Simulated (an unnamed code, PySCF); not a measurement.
Reaction R1 + R2 → P1, each structure at its B3LYP-D3(BJ)/def2-TZVP stationary point, reached from a drawn start; harmonic modes at that level show minima.
P1, CH5O (SMILES C.[OH]) (charge 0, multiplicity 2, Z-matrix in Å and degrees):
```
C
H 1 1.0892
H 1 1.0893 2 109.26
H 1 1.0895 2 109.34 3 120.26
H 1 1.0913 2 108.95 3 -119.88
O 5 2.3470 1 127.42 2 167.37
H 6 0.9762 5 86.38 1 18.30
```
R1: CH4 (SMILES C), charge 0, multiplicity 1.
R2, OH (SMILES [OH]) (charge 0, multiplicity 2):
```
atom   x (Å)   y (Å)    z (Å)
----  ------  ------  -------
O     0.0000  0.0000   0.4884
H     0.0000  0.0000  -0.4884
```

```tsv
level	reaction energy (kcal/mol)	minus MP2/CBS(aug-cc-pVTZ, aug-cc-pVQZ) + ΔCCSD(T)/aug-cc-pVDZ	cost
HF/aug-cc-pVDZ	0.74	1.45	-
HF/aug-cc-pVQZ	0.99	1.70	-
SVWN5/def2-TZVPPD	-3.57	-2.86	×0.6
PBE/def2-TZVPPD	-1.15	-0.44	×1
PBE-D3(BJ)/def2-TZVPPD	-1.65	-0.94	×1
PBE-D4/def2-TZVPPD	-1.53	-0.82	×1
BLYP/def2-TZVPPD	-0.35	0.36	×1
BLYP-D3(BJ)/def2-TZVPPD	-1.30	-0.59	×1
revPBE/def2-TZVPPD	0.11	0.82	×1
revPBE-D3(BJ)/def2-TZVPPD	-1.03	-0.32	×1
revPBE-D4/def2-TZVPPD	-0.73	-0.02	×1
r2SCAN-D3(BJ)/def2-TZVPPD	-1.23	-0.51	×1
r2SCAN-D4/def2-TZVPPD	-1.18	-0.47	×1
B97M-V/def2-TZVPPD	-1.07	-0.36	×4
B3LYP/def2-TZVPPD	-0.17	0.55	×1
B3LYP-D3(BJ)/def2-TZVPPD	-0.94	-0.23	×1
B3LYP-D4/def2-TZVPPD	-0.73	-0.02	×1
PBE0/def2-TZVPPD	-0.46	0.25	×1
PBE0-D3(BJ)/def2-TZVPPD	-0.90	-0.19	×1
PBE0-D4/def2-TZVPPD	-0.80	-0.08	×1
BHLYP/def2-TZVPPD	-0.15	0.56	×1
BHLYP-D3(BJ)/def2-TZVPPD	-0.73	-0.02	×1
BHLYP-D4/def2-TZVPPD	-0.56	0.15	×1
M06-2X/def2-TZVPPD	-1.23	-0.52	-
CAM-B3LYP/def2-TZVPPD	-0.52	0.19	×1
CAM-B3LYP-D3(BJ)/def2-TZVPPD	-0.91	-0.20	×1
wB97X-V/def2-TZVPPD	-0.74	-0.03	×3
wB97M-V/def2-TZVPPD	-0.76	-0.05	×2
B2PLYP/def2-TZVPPD	-0.28	0.43	×1
B2PLYP-D3(BJ)/def2-TZVPPD	-0.64	0.07	×1
B2PLYP-D4/def2-TZVPPD	-0.55	0.16	×1
MP2/aug-cc-pVDZ	-0.74	-0.03	-
MP2/aug-cc-pVTZ	-0.59	0.12	×1
MP2/aug-cc-pVQZ	-0.54	0.18	×2
MP2/CBS(aug-cc-pVTZ, aug-cc-pVQZ)	-0.52	0.19	×3
SCS-MP2/aug-cc-pVDZ	-0.48	0.23	-
SCS-MP2/aug-cc-pVQZ	-0.23	0.48	-
CCSD/aug-cc-pVDZ	-0.71	0.00	-
CCSD(T)/aug-cc-pVDZ	-0.93	-0.22	×2
MP2/CBS(aug-cc-pVTZ, aug-cc-pVQZ) + ΔCCSD(T)/aug-cc-pVDZ	-0.71	0.00	×6
```

 The comparison column counts from a level with limits of its own.

P less R. No zero-point or thermal terms; singlets are restricted closed shells; open shells are unrestricted; no spin–orbit coupling. One arrangement of each flexible species, with no search for the lowest. No counterpoise correction.

Correlated levels freeze the cores. CBS: X⁻³ extrapolation of the correlation energy, Hartree–Fock from the larger set.

The values were computed with the unnamed code (Gaussian orbitals); PySCF for M06-2X and the D3/D4 terms. No computed number here is a measurement.

Costs are rough ratios of core time to PBE/def2-TZVPPD (about 9 s over the structures, on one shared machine); a dash marks a level with no comparable run of its own.

The unnamed code is a quantum-chemistry and plane-wave program.
